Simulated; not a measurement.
BH$_{6}$NO$_{2}$Si (`N[SiH2]B(O)O`). Total charge 0; spin multiplicity 1.

Z-matrix (Å, degrees):
```
Si
B 1 2.037
N 1 1.744 2 103.3
H 1 1.491 2 112.4 3 113.5
H 1 1.498 2 114.0 3 -125.5
O 2 1.360 1 128.4 3 162.9
O 2 1.359 1 115.1 3 -17.1
H 3 1.010 1 117.7 2 -72.7
H 3 1.009 1 118.0 2 152.9
H 6 0.958 2 113.5 1 -1.5
H 7 0.965 2 110.5 1 -0.3
```

**Question.** What are the harmonic wavenumbers in cm⁻¹ at PBE0-D4/def2-TZVP (finite differences of forces, unscaled)? (Best estimate.)

**Answer.** The program gave: 76, 119, 226, 321, 356, 400, 522, 527, 588, 608, 693, 709, 791, 845, 927, 949, 995, 1063, 1303, 1435, 1589, 2153, 2202, 3576, 3664, 3800, 3925.

**Question.** Is this a minimum?

**Answer.** Yes, all 27 modes are real.

**Question.** Give the ideal-gas thermochemistry at 298.15 K and 1 bar (rigid rotor, harmonic oscillator; point group C1, symmetry number 1).

**Answer.** Zero-point energy 205.5 kJ/mol; H(298) − E = 226.9 kJ/mol; entropy 343.9 J/(mol·K), of which translation 165.1, rotation 111.8, vibration 66.9; G(298) − E = 124.3 kJ/mol. Modes under 100 cm⁻¹ are hindered rotations or soft bends, so the harmonic entropy is rough.

**Question.** Rotational constants (cm⁻¹)?

**Answer.** 0.2214, 0.08348, 0.06322.

Wall-clock times of runs on this molecule (11 atoms): PBE0-D4/def2-TZVP relaxation, 31 s; PBE0-D4/def2-TZVP vibrational analysis, 1.9 min. They ran on 4 threads of Arm Neoverse V2. The hosts were shared, so the times are rough. The program was a development build.
